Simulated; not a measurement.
## Molecular dynamics of H$_{3}$Ir$_{24}$C

Input file:

```yaml
accuracy: low
crystal:
  lattice:
    - [5.43058, 0.0, 0.0]
    - [0.0, 8.14587, 0.0]
    - [0.0, 0.0, 16.76]
  atoms:
    - { symbol: Ir, position: [0.25, 0.1666667, 0.0596659] }
    - { symbol: Ir, position: [0.75, 0.1666667, 0.0596659] }
    - { symbol: Ir, position: [0.25, 0.5, 0.0596659] }
    - { symbol: Ir, position: [0.75, 0.5, 0.0596659] }
    - { symbol: Ir, position: [0.25, 0.8333333, 0.0596659] }
    - { symbol: Ir, position: [0.75, 0.8333333, 0.0596659] }
    - { symbol: Ir, position: [0.00010757, -0.00025798, 0.16976932] }
    - { symbol: Ir, position: [0.50010151, 0.00025397, 0.17026708] }
    - { symbol: Ir, position: [0.00011236, 0.33347213, 0.16982282] }
    - { symbol: Ir, position: [0.50011005, 0.33301956, 0.1703054] }
    - { symbol: Ir, position: [2.676e-05, 0.66668793, 0.17073681] }
    - { symbol: Ir, position: [0.4999457, 0.66671682, 0.17014806] }
    - { symbol: Ir, position: [0.24899143, 0.16660876, 0.28633065] }
    - { symbol: Ir, position: [0.75082607, 0.1666016, 0.28638486] }
    - { symbol: Ir, position: [0.24975619, 0.50178826, 0.28850762] }
    - { symbol: Ir, position: [0.75034235, 0.5018583, 0.28862827] }
    - { symbol: Ir, position: [0.2497136, 0.83162205, 0.28869085] }
    - { symbol: Ir, position: [0.75039444, 0.83155274, 0.28880727] }
    - { symbol: Ir, position: [0.00026157, 0.00246333, 0.39767444] }
    - { symbol: Ir, position: [0.50002275, 0.00298279, 0.39797735] }
    - { symbol: Ir, position: [0.00022486, 0.33089327, 0.39771327] }
    - { symbol: Ir, position: [0.49999084, 0.33078734, 0.39796655] }
    - { symbol: Ir, position: [-0.00013031, 0.66630757, 0.40285901] }
    - { symbol: Ir, position: [0.49951911, 0.66653671, 0.39869239] }
    - { symbol: C, position: [0.99604393, 0.66850742, 0.52921927] }
    - { symbol: H, position: [0.80974979, 0.63934504, 0.5505258] }
    - { symbol: H, position: [1.12575485, 0.57616851, 0.55164894] }
    - { symbol: H, position: [1.04959183, 0.79074151, 0.55069743] }
basis:
  ecutwfc: 420.0
kpoints:
  mp_grid: { grid: [2, 2, 1] }
hamiltonian:
  xc: pbe
  pseudopotentials: { kind: paw, paw: { folder: soft_1 } }
scf:
  occupations: { method: fermi_dirac, width: 0.05 }
  lower_state_search: "off"
md:
  timestep: 0.75
  n_steps: 130
  ensemble: nve
  temperature: 600.0
  initial_velocities: maxwell_boltzmann
  seed: 998986
  constraints: [{ sites: [0, 1, 2, 3, 4, 5] }]
```

Run as:

```bash
$ dft run input.yaml --threads 4 --pin off --max-ram 10240MiB --backend cpu --events-out ev --progress --plain --runs-dir out
```

It starts from a relaxed structure.

Output, in part (step lines):

```
md step     0: t =     0.00 fs  T =   600.0 K  F+E_penalty+E_count = -286769.24369709 eV  E_kin = 1.706232 eV  conserved = -286767.53746510 eV  (12 SCF iters)
md step     1: t =     0.75 fs  T =   597.4 K  F+E_penalty+E_count = -286769.23603074 eV  E_kin = 1.698853 eV  conserved = -286767.53717814 eV  (7 SCF iters)
md step     2: t =     1.50 fs  T =   590.1 K  F+E_penalty+E_count = -286769.21467672 eV  E_kin = 1.678197 eV  conserved = -286767.53647969 eV  (7 SCF iters)
md step     3: t =     2.25 fs  T =   581.7 K  F+E_penalty+E_count = -286769.18993504 eV  E_kin = 1.654059 eV  conserved = -286767.53587591 eV  (7 SCF iters)
md step     4: t =     3.00 fs  T =   574.9 K  F+E_penalty+E_count = -286769.17072806 eV  E_kin = 1.634907 eV  conserved = -286767.53582125 eV  (7 SCF iters)
md step     5: t =     3.75 fs  T =   570.3 K  F+E_penalty+E_count = -286769.15802498 eV  E_kin = 1.621774 eV  conserved = -286767.53625105 eV  (4 SCF iters)
md step     6: t =     4.50 fs  T =   565.8 K  F+E_penalty+E_count = -286769.14569316 eV  E_kin = 1.609014 eV  conserved = -286767.53667939 eV  (4 SCF iters)
md step     7: t =     5.25 fs  T =   559.4 K  F+E_penalty+E_count = -286769.12745561 eV  E_kin = 1.590737 eV  conserved = -286767.53671887 eV  (4 SCF iters)
[... lines left out ...]
md step   130: t =    97.50 fs  T =   309.6 K  F+E_penalty+E_count = -286768.41668534 eV  E_kin = 0.880533 eV  conserved = -286767.53615267 eV  (7 SCF iters)
```

The steps, from the saved trajectory:

```
time (fs)  T (K)  potential energy less start (eV)  conserved less start (meV/atom)
        0    600                             0.000                             0.00
        3    575                             0.073                             0.06
        6    551                             0.141                             0.04
        9    533                             0.193                             0.06
       12    530                             0.201                             0.03
       15    506                             0.267                             0.03
       18    461                             0.396                             0.06
       21    433                             0.475                             0.04
       24    409                             0.544                             0.05
       27    382                             0.620                             0.01
       30    324                             0.786                             0.06
       33    294                             0.869                             0.02
       36    252                             0.992                             0.07
       39    229                             1.056                             0.02
       42    190                             1.167                             0.07
       45    183                             1.186                             0.03
       48    166                             1.236                             0.04
       51    139                             1.313                             0.04
       54    118                             1.373                             0.05
       57    120                             1.367                             0.05
       60    131                             1.334                             0.02
       63    117                             1.374                             0.05
       66    116                             1.376                             0.04
       69    131                             1.337                             0.06
       72    169                             1.227                             0.01
       75    173                             1.216                             0.05
       78    181                             1.191                             0.03
       81    186                             1.179                             0.07
       84    227                             1.062                             0.02
       87    244                             1.015                             0.05
       90    263                             0.959                             0.03
       93    272                             0.935                             0.06
       96    302                             0.849                             0.03
```

All steps were run. The conserved energy stayed within 0.07 meV per atom of its start (net change 0.047 meV per atom), so the integration is sound. A run of 0.098 ps of so small a system gives no equilibrium averages. Limits of this set-up: coarse k mesh, thin slab, slab without dipole correction, odd electron count without spin, a typed lattice constant that wasn't relaxed here, low accuracy level.

Mean squared displacements from the first frame to the last: Ir 0.01 Å², C 0.04 Å², H 3.27 Å².

Last frame:

```xyz
28
Lattice="5.4306 0.0000 0.0000 0.0000 8.1459 0.0000 0.0000 0.0000 16.7600" Properties=species:S:1:pos:R:3
Ir 1.358 1.358 1.000
Ir 4.073 1.358 1.000
Ir 1.358 4.073 1.000
Ir 4.073 4.073 1.000
Ir 1.358 6.788 1.000
Ir 4.073 6.788 1.000
Ir 0.088 -0.009 2.830
Ir 2.800 -0.067 2.890
Ir -0.059 2.722 2.815
Ir 2.669 2.720 2.817
Ir -0.004 5.433 2.873
Ir 2.707 5.414 2.883
Ir 1.373 1.411 4.715
Ir 4.069 1.365 4.800
Ir 1.397 4.051 4.818
Ir 4.134 4.073 4.841
Ir 1.493 6.824 4.872
Ir 4.183 6.799 4.886
Ir 0.179 0.092 6.670
Ir 2.923 -0.025 6.784
Ir -0.005 2.727 6.677
Ir 2.664 2.635 6.715
Ir -0.054 5.506 6.862
Ir 2.662 5.368 6.691
C 5.513 5.582 8.970
H 5.764 6.640 9.225
H 4.502 5.293 9.345
H 6.341 4.861 9.240
```

Time of the run: 23 min on 4 threads of Arm Neoverse V2 (shared host), peak memory 3.3 GiB.
